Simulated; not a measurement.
All-electron atom: As4+ in [Ar] 3d10 4s0.75 4d0.25 (fractional occupations, a model configuration).

Method: Dirac Kohn-Sham, RPBE, spin-unpolarised, spherical densities, point nucleus; open shells fill j = l - 1/2 first; computed with a radial shooting solver on a logarithmic mesh with Libxc functionals.

Energy parts (eV):
| part | energy |
|---|---|
| total | -61416.966 |
| kinetic | 62805.990 |
| electron-nucleus | -146755.126 |
| Hartree | 24780.417 |
| exchange-correlation | -2248.247 |

Orbitals (lengths in bohr, moments of r in powers of bohr; r(max) is where P^2 peaks; r(90%) holds 90 % of the orbital's charge):
1s1/2: occ. 2; eigenvalue (eV) -11769.72; r(max) 0.02973; r(90%) 0.0813; <r> 0.04549
2s1/2: occ. 2; eigenvalue (eV) -1537.997; r(max) 0.1701; r(90%) 0.313; <r> 0.2024
2p1/2: occ. 2; eigenvalue (eV) -1379.377; r(max) 0.1342; r(90%) 0.286; <r> 0.1746
2p3/2: occ. 4; eigenvalue (eV) -1342.804; r(max) 0.1373; r(90%) 0.291; <r> 0.1783
3s1/2: occ. 2; eigenvalue (eV) -241.7338; r(max) 0.5217; r(90%) 0.892; <r> 0.5974
3p1/2: occ. 2; eigenvalue (eV) -188.3936; r(max) 0.5154; r(90%) 0.933; <r> 0.6086
3p3/2: occ. 4; eigenvalue (eV) -183.3635; r(max) 0.5239; r(90%) 0.948; <r> 0.6190
3d3/2: occ. 4; eigenvalue (eV) -92.0552; r(max) 0.4750; r(90%) 1.10; <r> 0.6630
3d5/2: occ. 6; eigenvalue (eV) -91.3143; r(max) 0.4777; r(90%) 1.11; <r> 0.6672
4s1/2: occ. 0.75; eigenvalue (eV) -57.3442; r(max) 1.490; r(90%) 2.44; <r> 1.675
4d3/2: occ. 0.25; eigenvalue (eV) -28.0100; r(max) 2.269; r(90%) 3.80; <r> 2.566
4d5/2: occ. 0; eigenvalue (eV) -27.9482; r(max) 2.276; r(90%) 3.81; <r> 2.573

The highest occupied level is 4d3/2 at -28.010 eV. Summed over all electrons, <r^2> = 13.60 bohr^2, which gives a Langevin (diamagnetic) susceptibility term of -10.8 x 10^-6 cm^3/mol. The density falls to 0.001 e/bohr^3 at r = 3.09 bohr.

Time and hardware: the calculation behind this took 0.16 s of wall time on one thread (processor not recorded).
